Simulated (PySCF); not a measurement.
C5H7B.
Atom-mapped SMILES: `[CH:1]#[C:2][C:3](=[CH2:4])[BH:5][CH3:6]` (hydrogens: H7 on C1; H8, H9 on C4; H10 on B5; H11, H12, H13 on C6)

Geometry (PBE0-D3(BJ)/def2-SVP, Å), atoms numbered from 1 in this order:
```xyz
13
C5H7B angstrom
C      1.6526    1.9715    0.1504
C      1.2241    0.8351    0.1502
C      0.6590   -0.4788    0.1299
C      1.4374   -1.5726    0.3074
B     -0.8804   -0.6704   -0.0859
C     -1.8843    0.5014   -0.2870
H      2.0458    2.9711    0.1533
H      0.9915   -2.5706    0.2843
H      2.5161   -1.5044    0.4820
H     -1.2711   -1.8197   -0.1258
H     -1.4792    1.5001   -0.0706
H     -2.1769    0.4794   -1.3558
H     -2.8237    0.3423    0.2666
```

Jobs on this species (13 atoms, 42 electrons) with PySCF (density fitting). Hardware of each: Arm Neoverse V1, one thread, no GPU (shared host). The host was shared with other jobs, so the times are rough. Peak memory is the resident size of the whole Python process, interpreter and libraries included.

```json
{"level and settings": "delta-SCF UKS SCAN, def2-TZVP on the ionised atom, pcseg-1 elsewhere, spin-free X2C", "work": "ΔSCF core ionisation, 6 holes", "basis functions": "136", "SCF cycles": "?", "wall time": "?", "peak memory": "?"}
{"level and settings": "delta-SCF UKS PBE, pcX-2 on the ionised atom, pcseg-1 elsewhere, spin-free X2C", "work": "ΔSCF core ionisation, 6 holes", "basis functions": "150", "SCF cycles": "?", "wall time": "?", "peak memory": "?"}
{"level and settings": "delta-SCF UKS SCAN, pcX-1 on the ionised atom, pcseg-1 elsewhere, spin-free X2C", "work": "ΔSCF core ionisation, 6 holes", "basis functions": "129", "SCF cycles": "127", "wall time": "43 s", "peak memory": "0.58 GiB"}
{"level and settings": "PBE0-D3(BJ)/def2-SVP, grid level 1", "work": "geometry optimisation from a GFN2-xTB start shaken at random", "basis functions": "119", "SCF cycles": "57", "wall time": "43 s", "peak memory": "0.51 GiB"}
{"level and settings": "delta-SCF UKS SCAN, pcX-2 on the ionised atom, pcseg-1 elsewhere, non-relativistic", "work": "ΔSCF core ionisation, 6 holes", "basis functions": "150", "SCF cycles": "127", "wall time": "51 s", "peak memory": "0.58 GiB"}
{"level and settings": "delta-SCF UKS B3LYP, pcX-2 on the ionised atom, pcseg-1 elsewhere, spin-free X2C", "work": "ΔSCF core ionisation, 6 holes", "basis functions": "150", "SCF cycles": "104", "wall time": "51 s", "peak memory": "0.60 GiB"}
{"level and settings": "delta-SCF UKS SCAN, pcX-2 on the ionised atom, pcseg-1 elsewhere, spin-free X2C", "work": "ΔSCF core ionisation, 6 holes", "basis functions": "150", "SCF cycles": "127", "wall time": "54 s", "peak memory": "0.54 GiB"}
{"level and settings": "delta-SCF UKS PBE0, pcX-2 on the ionised atom, pcseg-1 elsewhere, spin-free X2C", "work": "ΔSCF core ionisation, 6 holes", "basis functions": "150", "SCF cycles": "105", "wall time": "50 s", "peak memory": "0.66 GiB"}
```

Question: Fill in the missing figures.

Answer: 
- delta-SCF UKS SCAN, def2-TZVP on the ionised atom, pcseg-1 elsewhere, spin-free X2C; ΔSCF core ionisation, 6 holes: 50 s, 0.58 GiB, 126 SCF cycles
- delta-SCF UKS PBE, pcX-2 on the ionised atom, pcseg-1 elsewhere, spin-free X2C; ΔSCF core ionisation, 6 holes: 28 s, 0.58 GiB, 111 SCF cycles

Question: What do all jobs in the table cost together?

Answer: About 6.2 min; the longest takes about 15 % of that, and about 1.9 times as long as the shortest.
